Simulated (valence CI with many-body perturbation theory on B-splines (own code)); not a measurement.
# Valence orbitals of Lr XCVII

Level of theory: relativistic CI+MBPT: five valence electrons over a frozen Dirac-Fock core [He], a basis of 9 s, 9 p, 8 d, 6 f, 3 g, 1 h functions for each j, with the one-electron correlation potential Σ1 (screened to all orders), the two-electron term Σ2, the three-electron term Σ3, Breit, model QED; selected single and double excitations, second order for the rest (own B-spline code, finite nucleus).

No measured spectrum was set against this ion. As an estimate, large intervals hold to a few tenths of a per cent, small ones and those within an open d or f shell to about a per cent. Among the levels kept, up to 1500 cm⁻¹ of a level comes from second order outside the variational space, and about a tenth of that is noise between levels of different J, which matters for small intervals.

These are the spectroscopic orbitals of the CI (the correlating ones are not listed), shaped by the core and the other valence electrons. h is the expectation value of the core's Dirac-Fock operator, without the valence repulsion; Σ1 is computed up to l = 3 at one energy for each symmetry, that of its lowest orbital but kept below the first core excitation, so for empty shells it is not the orbital's own correlation shift; Breit and QED include the response of the core.

```
Orbital  h (hartree)  Σ1 (cm⁻¹)  Breit (cm⁻¹)  QED (cm⁻¹)  ⟨r⟩ (bohr)
  2s1/2      -1611.1      -2286        420184      599056     0.04599
  3s1/2       -680.1       -621        111449      167764      0.1120
  4s1/2      -368.66       -246         42479       67030      0.2093
  5s1/2      -230.03       -121         20766       33070      0.3375
  2p1/2        -1599      -8159        870700      112871     0.03637
  3p1/2      -676.87      -1985        216578       23890      0.1030
  4p1/2      -367.39       -768         79680        9095      0.2008
  5p1/2      -229.41       -374         38632        4412      0.3294
  2p3/2      -1323.8      -2447        179906      109211     0.04752
  3p3/2      -594.83       -625         53815       29107      0.1194
  4p3/2      -333.38       -249         32844       11770      0.2227
  5p3/2      -212.29       -124         16601        5892      0.3569
  3d3/2      -593.78       -255          6329        1621     0.09994
  4d3/2      -332.94       -116          3548        1322      0.2037
  5d3/2      -212.07      -61.0          1603         803      0.3383
  3d5/2      -574.95       -175          1816        8501      0.1048
  4d5/2       -324.9      -78.5          1034        4117      0.2097
  5d5/2      -207.94      -41.1           495        2216      0.3456
  4f5/2      -324.77      -16.7          33.6        -854      0.1796
  5f5/2      -207.88       -9.8          28.2        -395      0.3158
  4f7/2      -321.03      -14.5          10.4         874      0.1828
  5f7/2      -205.95       -8.3           8.7         489      0.3195
  5g7/2      -205.94                      0.1        -293      0.2785
  5g9/2      -204.81                      0.0         234      0.2809
```

Among the shells of the start configuration 2s2 2p3, Σ1 is largest in size for 2p1/2, where it is 0.0023 % of h.

Lowest root of each symmetry, sizes in configuration state functions:

| J | Parity | Roots | Reference | Variational | Second order | Change by selected CI (cm⁻¹) | Change by second order (cm⁻¹) |
| --- | --- | --- | --- | --- | --- | --- | --- |
| 1/2 | even | 13 | 56 | 39996 | 92050 | -73112 | -62 |
| 3/2 | even | 16 | 77 | 39998 | 225119 | -75726 | -600 |
| 5/2 | even | 13 | 67 | 39999 | 291914 | -63595 | -724 |
| 7/2 | even | 5 | 35 | 39999 | 186574 | -57048 | -344 |
| 9/2 | even | 2 | 16 | 30910 | 93581 | -54102 | -16 |
| 1/2 | odd | 12 | 66 | 39990 | 97772 | -60399 | -88 |
| 3/2 | odd | 16 | 100 | 40000 | 201133 | -74901 | -235 |
| 5/2 | odd | 10 | 85 | 39999 | 264040 | -56214 | -631 |
| 7/2 | odd | 6 | 54 | 39996 | 250860 | -64744 | -217 |
| 9/2 | odd | 2 | 22 | 39980 | 182497 | -43952 | -16 |

Run time: the calculation behind this took 3.7 min of wall time on one thread of Intel Xeon Platinum 8259CL (Skylake/Cascade Lake). The host was shared with other jobs, which can slow a run.
